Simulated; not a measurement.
Reactions of `BB(C)C[SiH3]`.

Calculated with an electronic-structure code (gas phase, PBE0-D4/def2-TZVP geometries, no zero-point term in ΔE). CCSD(T)/CBS is the MP2 limit (def2-TZVPP, def2-QZVPP) plus CCSD(T) − MP2 in def2-TZVPP, frozen cores. This one scheme is used for every species. Elements past krypton have def2 core potentials. For I, Sn outer-core shells are correlated without core-valence functions, which leaves a few kJ/mol of doubt a bond. One conformer a species, not always the lowest. Close contacts that the SMILES don't draw, and that count in the energies: I···B 2.66 Å in `BB(C)I`.

Problem. Order these by ΔE at CCSD(T)/CBS, lowest first. (An estimate is asked.)
A. `BB(C)C[SiH3]` + H–F → `BB(C)F` + `C[SiH3]`
B. `BB(C)C[SiH3]` + `[AlH2][SiH3]` → `[AlH2][SiH2]C[SiH3]` + `BBC`
C. `BB(C)C[SiH3]` + `[OH][SnH3]` → `[SiH3]C[O][SnH3]` + `BBC`
D. `BB(C)C[SiH3]` + HI → `BB(C)I` + `C[SiH3]`
E. `BB(C)C[SiH3]` → `CBB(C)[SiH3]`
F. `BB(C)C[SiH3]` + `CC[O][SnH3]` → `BB(C)CC` + `[SiH3]C[O][SnH3]`
G. `BB(C)C[SiH3]` + `OC(O)(O)O` → `OC(O)(O)O[SiH3]` + `BB(C)C`
H. `BB(C)C[SiH3]` + `[NH2][AlH2]` → `[AlH2][NH][SiH3]` + `BB(C)C`

Solution. A (-27.5 kcal/mol), D (-19.3 kcal/mol), G (-16.5 kcal/mol), H (-9.7 kcal/mol), B (+1.8 kcal/mol), E (+4.5 kcal/mol), F (+11.7 kcal/mol), C (+30.7 kcal/mol).

Largest T1 diagnostic: 0.014, for `[OH][SnH3]`.

Wall times of runs on species here (2 to 15 atoms): PBE0-D4/def2-TZVPP single point (19 runs), 0.15 to 4.7 s each; PBE0-D4/def2-TZVP vibrational analysis (13 runs), 1.2 s to 2.9 min each. They ran on 2 to 4 threads of various AMD EPYC, Arm Neoverse and Intel Xeon processors (where recorded). Some hosts were shared, and the program was a development build.
